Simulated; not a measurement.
Consider the substitution at a C–B bond: `CB1N=C1C` + `N#CC[SeH]` → `C[Se]CC#N` + `CC1=NB1`.

Calculated with an electronic-structure code (gas phase, PBE0-D4/def2-TZVP geometries, no zero-point term in ΔE). CBS: MP2 limit from def2 TZ/QZ plus the TZ coupled-cluster correction, frozen cores. DFT in def2-TZVPP. B3LYP here is the variant with VWN-RPA as its local correlation; programs differ in this. For Se outer-core shells are correlated without core-valence functions, which leaves a few kJ/mol of doubt a bond. Scalar relativity is left out up to krypton. One conformer a species, not always the lowest.

| level | ΔE (kcal/mol) | difference from CCSD(T)/CBS |
| --- | --- | --- |
| r2SCAN-D4 | 10.1 | 1.0 |
| B3LYP-D4 | 9.8 | 0.7 |
| ωB97X-V | 9.5 | 0.4 |
| ωB97M-V | 9.9 | 0.8 |
| B2PLYP | 9.9 | 0.8 |
| PBE | 10.6 | 1.5 |
| CCSD/def2-TZVPP | 9.9 | 0.8 |
| HF/def2-QZVPP | 10.4 | 1.3 |
| SCS-MP2/def2-QZVPP | 8.5 | -0.6 |
| HF/CBS(def2) | 10.4 | 1.3 |
| CCSD(T)/CBS | 9.1 | 0 |

Largest T1 diagnostic among the species: 0.011.

In def2-TZVPP, CCSD(T) changes the Hartree–Fock value by −1.0 kcal/mol (the triples alone add −0.4 kcal/mol) and MP2 changes it by −1.8 kcal/mol. The D4 term adds −0.9 kcal/mol with B3LYP and −0.5 kcal/mol with PBE0; it sums over pairs of atoms, weighted by their polarisabilities, and B3LYP, whose exchange is more repulsive, gets the larger term.

CCSD(T)/CBS has its own doubt, a few kJ/mol and more with outer-core shells, so smaller differences from it don't rank the levels.

Wall-clock times of runs on species here (7 to 11 atoms): PBE0-D4/def2-TZVPP single point (4 runs), 1.7 to 5 s each on 2 to 4 threads; B97M-V/def2-TZVPP single point (3 runs), 5.5 to 11 s each on 2 threads; MP2/def2-QZVPP single point (4 runs), 11 to 45 s each on 2 to 4 threads; CCSD(T)/def2-TZVPP single point (4 runs), 25 s to 4.2 min each on 2 to 4 threads. They ran on various AMD EPYC, Arm Neoverse and Intel Xeon processors. The hosts were shared, and the program was a development build.
